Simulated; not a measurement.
Results of a calculation; reference values are marked as such.
Cr13+, configuration [Ne] 3s1.

Level of theory: scalar-relativistic Kohn-Sham, r2SCAN, spin-polarised, spherical densities, finite nucleus; open shells are filled with parallel spins first; meta-GGA in the generalised Kohn-Sham scheme; Fermi nuclear charge, rms radius 3.6452 fm (a radial shooting solver on a logarithmic mesh with Libxc functionals).

Energy parts (hartree):
total: -978.04752
kinetic: 989.01825
electron-nucleus: -2161.78444
Hartree: 233.07798
exchange-correlation: -38.35931

Orbitals (lengths in bohr, moments of r in powers of bohr; <r^-3> diverges for s and p1/2; r(max) is where P^2 peaks):
| orbital | occ. | eigenvalue (hartree) | <r^-3> | <r^4> | r(max) |
|---|---|---|---|---|---|
| 1s up | 1 | -231.2389 | - | 0.00007588 | 0.04160 |
| 1s down | 1 | -231.2109 | - | 0.00007589 | 0.04161 |
| 2s up | 1 | -38.32583 | - | 0.01662 | 0.2416 |
| 2s down | 1 | -38.29955 | - | 0.01652 | 0.2418 |
| 2p up | 3 | -34.42273 | 372.9 | 0.01275 | 0.1961 |
| 2p down | 3 | -34.38821 | 373.0 | 0.01262 | 0.1961 |
| 3s up | 1 | -13.70956 | - | 0.5991 | 0.7004 |
| 3s down | 0 | -13.11510 | - | 0.6311 | 0.7042 |

The highest occupied level is 3s up at -373.06 eV. Summed over all electrons, <r^2> = 1.326 bohr^2, which gives a Langevin (diamagnetic) susceptibility term of -1.05 x 10^-6 cm^3/mol. The density falls to 0.001 e/bohr^3 at r = 1.57 bohr. The spin density at the nucleus is 103.1 e/bohr^3 (1s 1.6, 2s 0.8, 3s 100.7).

The calculation behind this took 0.08 s of wall time on one thread (processor not recorded).
